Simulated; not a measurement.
A set of 12 reactions (hydrogenolysis), with CCSD(T)/CBS values in kJ/mol:

```json
{"reaction": "`N[SiH](O)[SiH2][SiH3]` + H₂ → `N[SiH2][SiH2][SiH3]` + H₂O", "ΔE": "85.1"}
{"reaction": "`N[SiH2][SiH](F)[SiH3]` + H₂ → `F[SiH2][SiH3]` + `N[SiH3]`", "ΔE": "-25.8"}
{"reaction": "`O[SiH2][Si](O)(F)F` + H₂ → `O[SiH2][SiH](O)F` + H–F", "ΔE": "139.5"}
{"reaction": "`C[SiH](O)CF` + H₂ → `C[SiH2]CF` + H₂O", "ΔE": "76.8"}
{"reaction": "`C[Si@H]1S[C@H]1F` + H₂ → `C[SiH]1CS1` + H–F", "ΔE": "-119.2"}
{"reaction": "`C#C[CH](F)[SnH3]` + H₂ → `F[CH2][SnH3]` + `C#C`", "ΔE": "-36.7"}
{"reaction": "`CB([SiH3])CF` + H₂ → `CB[SiH3]` + `CF`", "ΔE": "-10.5"}
{"reaction": "`CCCCC#N` + H₂ → `CCCC` + `C#N`", "ΔE": "-23.3"}
{"reaction": "`N=C(CN)CF` + H₂ → `N=CCN` + `CF`", "ΔE": "-34.5"}
{"reaction": "`C[CH](C)[Mg][F]` + H₂ → `C[CH](C)[MgH]` + H–F", "ΔE": "169.9"}
{"reaction": "`O[SiH](O)S[SiH](O)O` + H₂ → `O[SiH2]S[SiH](O)O` + H₂O", "ΔE": "93.3"}
{"reaction": "`N[SiH2]B(O)Cl` + H₂ → `OB([SiH3])Cl` + NH₃", "ΔE": "17.2"}
```

Gas-phase electronic energies from the program, PBE0-D4/def2-TZVP geometries. CCSD(T)/CBS adds triple-zeta CCSD(T) − MP2 to the extrapolated MP2 energy (def2 sets, frozen cores). This one scheme is used for every species. Functionals use def2-TZVPP. B3LYP here is the variant with VWN-RPA as its local correlation; programs differ in this. Elements past krypton have def2 core potentials. For Mg, Sn outer-core shells are correlated without core-valence functions, which leaves a few kJ/mol of doubt a bond. Each species was taken in one conformer, which may not be the lowest.

Problem. Give the mean, mean absolute and largest difference (level minus CCSD(T)/CBS, kJ/mol) for: PBE0-D4, B3LYP-D4, ωB97X-V, ωB97M-V, PBE, r2SCAN, B3LYP, MP2/def2-TZVPP, CCSD/def2-TZVPP, HF/def2-QZVPP, MP2/def2-QZVPP, SCS-MP2/def2-QZVPP, MP2/CBS(def2), CCSD/CBS(def2). (Estimate.)

Solution. The program gave:
```
             level   mean  mean absolute  largest
           PBE0-D4    0.3            5.9    -10.7
          B3LYP-D4    3.5            3.9     16.7
           ωB97X-V    1.5            2.6     14.8
           ωB97M-V    2.2            3.4     12.3
               PBE    0.3            7.5     20.8
            r2SCAN    6.4            6.4     19.2
             B3LYP   -3.2            6.1     14.4
    MP2/def2-TZVPP    2.9            4.5      8.4
   CCSD/def2-TZVPP   -5.1            5.1    -10.3
     HF/def2-QZVPP  -13.8           14.9    -36.6
    MP2/def2-QZVPP    4.0            5.4      9.0
SCS-MP2/def2-QZVPP    0.1            3.5     -9.8
     MP2/CBS(def2)    4.5            5.6     10.8
    CCSD/CBS(def2)   -3.6            3.6     -6.2
```

The largest T1 diagnostic in the set is 0.014, for `C#N` (customary mark 0.02).

CCSD(T)/CBS is a level of theory with its own doubt, and the functionals carry their triple-zeta basis error, so these figures describe this set and don't rank the functionals.

Wall times of runs on species here (2 to 15 atoms): PBE0-D4/def2-TZVPP single point (32 runs), 0.05 to 13 s each on 2 to 4 threads, plus one NVIDIA H100 GPU for 4 of the runs; B97M-V/def2-TZVPP single point (21 runs), 0.15 to 36 s each on 2 to 4 threads, plus one NVIDIA H100 GPU for one of the runs; CCSD(T)/def2-QZVPP single point (8 runs), 0.15 to 49 s each on 2 to 4 threads; wB97M-V/def2-TZVPP single point (32 runs), 0.15 to 28 s each on 2 to 4 threads, plus one NVIDIA H100 GPU for 4 of the runs; MP2/def2-QZVPP single point (24 runs), 3.5 to 58 s each on 2 to 4 threads, plus one NVIDIA H100 GPU for 5 of the runs; PBE0-D4/def2-TZVP vibrational analysis (21 runs), 0.15 s to 5.2 min each on 2 to 4 threads, plus one NVIDIA H100 GPU for one of the runs. They ran on various AMD EPYC, Arm Neoverse and Intel Xeon processors (where recorded). Some hosts and some GPUs were shared, so the times are rough. The program was a development build.
